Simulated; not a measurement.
Reactions of `[SeH][SiH]([SeH])[SeH]`.

Calculated with an electronic-structure code (gas phase, PBE0-D4/def2-TZVP geometries, no zero-point term in ΔE). CCSD(T)/CBS adds triple-zeta CCSD(T) − MP2 to the extrapolated MP2 energy (def2 sets, frozen cores). This one scheme is used for every species. Elements past krypton have def2 core potentials. For Ge, In, Se, Sn outer-core shells are correlated without core-valence functions, which leaves a few kJ/mol of doubt a bond. Scalar relativity is left out up to krypton. Each species was taken in one conformer, which may not be the lowest.

(1) Order these by ΔE at CCSD(T)/CBS, lowest first. (An estimate is asked.)
A. `[SeH][SiH]([SeH])[SeH]` + `[NH]1[AlH][SiH2]1` → `[SeH][SiH]1[NH][AlH]1` + `[SeH][SiH2][SeH]`
B. `[SeH][SiH]([SeH])[SeH]` + `C[O][GeH]([F])[F]` → `C[O][Ge]([F])([F])[SeH]` + `[SeH][SiH2][SeH]`
C. `[SeH][SiH]([SeH])[SeH]` + `[OH][InH][SH]` → `[OH][In]([SH])[SeH]` + `[SeH][SiH2][SeH]`
D. `[SeH][SiH]([SeH])[SeH]` + `[CH3][SnH2][F]` → `[CH3][SnH]([F])[SeH]` + `[SeH][SiH2][SeH]`
E. `[SeH][SiH]([SeH])[SeH]` + H₂ → `[SeH][SiH2][SeH]` + H₂Se
F. `[SeH][SiH]([SeH])[SeH]` + `N[SiH2][AlH2]` → `N[SiH2][AlH][SeH]` + `[SeH][SiH2][SeH]`
G. `[SeH][SiH]([SeH])[SeH]` + `CO[SiH2]F` → `CO[SiH](F)[SeH]` + `[SeH][SiH2][SeH]`
H. `[SeH][SiH]([SeH])[SeH]` + H₂Se → `[SeH][SeH]` + `[SeH][SiH2][SeH]`

Largest T1 diagnostic: 0.016, for `[OH][InH][SH]`.

## Answers

(1) F (-16.0 kcal/mol), C (-10.5 kcal/mol), D (-6.2 kcal/mol), A (-3.0 kcal/mol), G (+0.3 kcal/mol), B (+2.8 kcal/mol), E (+11.5 kcal/mol), H (+16.3 kcal/mol).

Wall-clock times of runs on species here (2 to 10 atoms): PBE0-D4/def2-TZVP relaxation (17 runs), 0.15 s to 2.6 min each on 2 to 4 threads, plus one NVIDIA H100 GPU for one of the runs; PBE0-D4/def2-TZVP vibrational analysis (14 runs), 0.15 s to 3.4 min each on 2 to 4 threads. They ran on various AMD EPYC, Arm Neoverse and Intel Xeon processors (where recorded). Some hosts and some GPUs were shared with other jobs. The program was a development build.
